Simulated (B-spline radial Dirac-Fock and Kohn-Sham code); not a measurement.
## Core and valence levels of Np²⁴⁺

System: the Np²⁴⁺ ion, 1s2 2s2 2p6 3s2 3p6 3d10 4s2 4p6 4d10 4f14 5s2 5p6 5d1; nuclear rms radius 5.7436 fm (A = 237).

These are calculated numbers from a radial atomic solver; the model is multi-electron Dirac-Fock with separately optimised hole states, Breit and Lamb-shift corrections added in first order. Correlation and solid-state effects are left out. Energies are counted from the vacuum level.

All terms are in eV, carry their sign (relaxation lowers the binding energy) and add up to the binding energy; ⟨r⟩ is the mean radius of the orbital in the initial state.

| subshell | −ε (Koopmans) | relaxation | Breit | self-energy | vacuum polarisation | binding energy | ⟨r⟩ (bohr) |
| --- | --- | --- | --- | --- | --- | --- | --- |
| 1s | 120136.1 | -92.75 | -498.85 | -356.62 | 90.51 | 119278.4 | 0.013 |
| 2s | 23202.5 | -50.78 | -62.37 | -58.71 | 14.38 | 23045.0 | 0.056 |
| 2p1/2 | 22376.9 | -56.59 | -102.95 | -5.42 | 1.74 | 22213.7 | 0.045 |
| 2p3/2 | 18332.6 | -50.41 | -54.61 | -5.40 | -0.43 | 18221.7 | 0.055 |
| 3s | 6396.1 | -24.34 | -12.57 | -13.83 | 3.38 | 6348.8 | 0.145 |
| 3p1/2 | 6021.9 | -25.89 | -21.06 | -1.63 | 0.45 | 5973.8 | 0.136 |
| 3p3/2 | 5076.3 | -22.62 | -10.48 | -1.44 | -0.13 | 5041.6 | 0.154 |
| 3d3/2 | 4488.6 | -26.18 | -9.32 | 0.87 | -0.15 | 4453.8 | 0.133 |
| 3d5/2 | 4299.2 | -25.10 | -6.21 | 0.39 | -0.14 | 4268.1 | 0.139 |
| 4s | 2104.1 | -6.93 | -3.09 | -3.72 | 0.91 | 2091.3 | 0.313 |
| 4p1/2 | 1933.2 | -7.10 | -5.18 | -0.37 | 0.11 | 1920.7 | 0.311 |
| 4p3/2 | 1680.0 | -5.65 | -2.31 | -0.32 | -0.05 | 1671.7 | 0.346 |
| 4d3/2 | 1406.6 | -6.02 | -1.77 | 0.26 | -0.05 | ? | 0.342 |
| 4d5/2 | 1359.6 | -5.60 | -1.01 | 0.14 | -0.04 | 1353.1 | 0.352 |
| 4f5/2 | 1002.2 | -6.40 | -0.26 | 0.23 | -0.04 | 995.8 | 0.337 |
| 4f7/2 | 989.9 | -6.17 | 0.08 | 0.19 | -0.04 | 983.9 | 0.342 |
| 5s | 880.2 | -0.86 | -0.90 | -1.05 | 0.26 | 877.7 | 0.626 |
| 5p1/2 | 803.9 | -0.87 | -1.41 | -0.09 | 0.03 | 801.6 | 0.641 |
| 5p3/2 | 732.8 | -0.66 | -0.63 | -0.08 | -0.02 | 731.4 | 0.698 |
| 5d | 619.6 | -0.52 | -0.31 | 0.06 | -0.01 | 618.8 | 0.754 |

Q: Which binding energy belongs in the row of 4d3/2?

A: 1399.0 eV, the sum of the terms in that row (to rounding).

For the deepest level, K (1s), the Breit terms make up -0.418 % of the binding energy, QED -0.223 % and orbital relaxation -0.078 %.

Spin-orbit splittings: 2p 3992.0 eV, 3p 932.2 eV, 3d 185.7 eV, 4p 249.0 eV, 4d 46.00 eV, 4f 11.84 eV, 5p 70.14 eV.

Going to the tabulated ground configuration of the next ion removes an electron from O4,5 (5d), computed at 618.8 eV. NIST lists 626 ± 4 eV as the ionisation energy of this species (theoretical), +7.20 eV from the computed value. Where a p, d or f shell is open in either ion the computed value averages over both j values and all terms, while the table refers to the lowest levels; that difference holds spin-orbit splitting (largest in heavy or highly charged ions), term energies where several electrons share open shells, and correlation, and it can reach 10 % or more.
